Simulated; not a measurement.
Reactions of C₃H₅F₃ (`CC(F)(F)CF`).

Calculated with an electronic-structure code (gas phase, PBE0-D4/def2-TZVP geometries, no zero-point term in ΔE). CCSD(T)/CBS is the MP2 limit (def2-TZVPP, def2-QZVPP) plus CCSD(T) − MP2 in def2-TZVPP, frozen cores. This one scheme is used for every species, atoms too. DFT in def2-TZVPP. Open shells (•) are unrestricted, without spin–orbit coupling. Spin–orbit coupling would lower the free atoms: a little for F. Bonds to Ge, Mg are less sure, by a few kJ/mol each and by 10 to 20 or more in all where they break to atoms, as the def2 sets lack core-valence functions. Scalar relativity is left out up to krypton. Each species was taken in one conformer, which may not be the lowest.

```
                                                  reaction  CCSD(T)/CBS(def2) (kJ/mol)
            `CC(F)(F)CF` → `CC(F)(F)F` + `[CH2]` (triplet)                         386
               `CC(F)(F)CF` + `C=N` → `C=NC(C)(F)F` + `CF`                           1
                       `CC(F)(F)CF` + H₂ → `FCC(F)F` + CH₄                         -37
`CC(F)(F)CF` + `C[O][Mg][OH]` → `C[O][Mg][O]C` + `FCC(F)F`                          90
                    `CC(F)(F)CF` → `C[C](F)F`• + `[CH2]F`•                         416
                            `CC(F)(F)CF` → `F[C]F` + `CCF`                           ?
                          `CC(F)(F)CF` → `C[C](F)CF`• + F•                         517
`CC(F)(F)CF` + `[OH][Ge][SH]` → `C[O][Ge][SH]` + `FCC(F)F`                          92
                   `CC(F)(F)CF` + H₂O → `CC(O)(F)CF` + H–F                           ?
                  `CC(F)(F)CF` + HCl → `CC(F)(F)CCl` + H–F                           ?
```

Question: Fill in the missing values. (Best estimate.)

Answer: The calculation gave: `CC(F)(F)CF` → `F[C]F` + `CCF`: +268.4 kJ/mol; `CC(F)(F)CF` + H₂O → `CC(O)(F)CF` + H–F: -7.8 kJ/mol; `CC(F)(F)CF` + HCl → `CC(F)(F)CCl` + H–F: -27.2 kJ/mol.

Largest T1 diagnostic: 0.017, for `F[C]F`.

Wall times of runs on species here (2 to 12 atoms): PBE0-D4/def2-TZVPP single point (23 runs), 0.05 to 3.7 s each on 2 to 4 threads; CCSD(T)/def2-QZVPP single point (12 runs), 0.15 to 32 s each on 2 threads, plus one NVIDIA H100 GPU for 3 of the runs; PBE0-D4/def2-TZVP relaxation (23 runs), 0.15 to 30 s each on 2 to 4 threads; PBE0-D4/def2-TZVP vibrational analysis (21 runs), 0.15 s to 3.3 min each on 2 to 4 threads. They ran on various AMD EPYC, Arm Neoverse and Intel Xeon processors (where recorded). Some hosts and some GPUs were shared with other jobs. The program was a development build.
